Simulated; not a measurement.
Input for the program:
Input:
```yaml
crystal:
  periodic: [false, false, false]
  atoms:
    - {symbol: Cl, position_ang: [-1.08106868, -1.25957903, 0.05118236]}
    - {symbol: C, position_ang: [0.00050238, 0.00065209, 0.02519789]}
    - {symbol: Cl, position_ang: [1.63183799, -0.30694257, -0.02755882]}
    - {symbol: Cl, position_ang: [-0.55094662, 1.56629146, -0.03251692]}
basis:
  gaussian:
    orbitals: STO-3G
total_charge: 1
magnetization: {spin_polarized: false}
correlation: {method: mp2}
```

**Question.** Predict the MP2 correlation energy from MP2/STO-3G.

**Answer.** -0.1163 Eh

**Question.** Predict the total energy from MP2/STO-3G.

**Answer.** -1400.8797 Eh

**Question.** Estimate the number of basis functions that MP2/STO-3G returns for this input.

**Answer.** 32
